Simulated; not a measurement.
Reactions of `O[SiH](S)I`.

Gas-phase electronic energies from the program, PBE0-D4/def2-TZVP geometries. CCSD(T)/CBS adds triple-zeta CCSD(T) − MP2 to the extrapolated MP2 energy (def2 sets, frozen cores). This one scheme is used for every species. DFT in def2-TZVPP. Elements past krypton have def2 core potentials. For Br, I outer-core shells are correlated without core-valence functions, which leaves a few kJ/mol of doubt a bond. Scalar relativity is left out up to krypton. Each species was taken in one conformer, which may not be the lowest.

```
                                                             reaction  CCSD/CBS(def2) (kJ/mol)  r2SCAN-D4 (kJ/mol)  B2PLYP (kJ/mol)  HF/CBS(def2) (kJ/mol)
                               `O[SiH](S)I` + H₂O → `O[SiH](O)S` + HI                      -18                 -21              -27                    -39
                  `O[SiH](S)I` + `F[SiH3]` → `O[SiH](I)[SiH2]F` + H₂S                       75                  74               76                     79
                            `O[SiH](S)I` + CH₃OH → `CO[SiH](O)S` + HI                      -23                 -22              -27                    -37
                              `O[SiH](S)I` + H–F → `O[SiH](F)I` + H₂S                      -88                 -88              -94                   -115
`O[SiH](S)I` + `N[SiH2][SiH](F)S` → `N[SiH2][SiH](O)S` + `F[SiH](S)I`                        7                   8                8                      5
                              `O[SiH](S)I` + HBr → `O[SiH](S)Br` + HI                      -12                 -12              -13                    -18
                      `O[SiH](S)I` + `C=CCS` → `O[SiH](S)S` + `C=CCI`                       12                  10                9                     17
                               `O[SiH](S)I` + PH₃ → `O[SiH](P)S` + HI                       70                  65               67                     75
                              `O[SiH](S)I` + CH₄ → `C[SiH](O)I` + H₂S                       58                  63               60                     54
                               `O[SiH](S)I` + H₂S → `O[SiH](S)S` + HI                       28                  23               24                     27
```

**Question.** Give the CCSD(T)/CBS values in the same order. (Best estimate.)

**Answer.** The program gave: -15, 76, -20, -83, 8, -10, 10, 69, 60, 27 kJ/mol.

Largest T1 diagnostic: 0.013, for PH₃.

Wall-clock times of runs on species here (2 to 12 atoms): PBE0-D4/def2-TZVPP single point (23 runs), 0.15 to 4.7 s each on 2 to 4 threads; r2SCAN-D4/def2-TZVPP single point (23 runs), 0.45 to 7 s each on 2 to 4 threads; PBE0-D4/def2-TZVP relaxation (23 runs), 0.6 s to 2.1 min each on 2 to 4 threads, plus one NVIDIA H100 GPU for one of the runs; PBE0-D4/def2-TZVP vibrational analysis (17 runs), 0.8 s to 2.9 min each on 2 to 4 threads; CCSD(T)/def2-TZVPP single point (23 runs), 0.25 s to 3.9 min each on 2 to 4 threads, plus one NVIDIA H100 GPU for one of the runs. They ran on various AMD EPYC, Arm Neoverse and Intel Xeon processors (where recorded). Some hosts and some GPUs were shared, so the times are rough. The program was a development build.
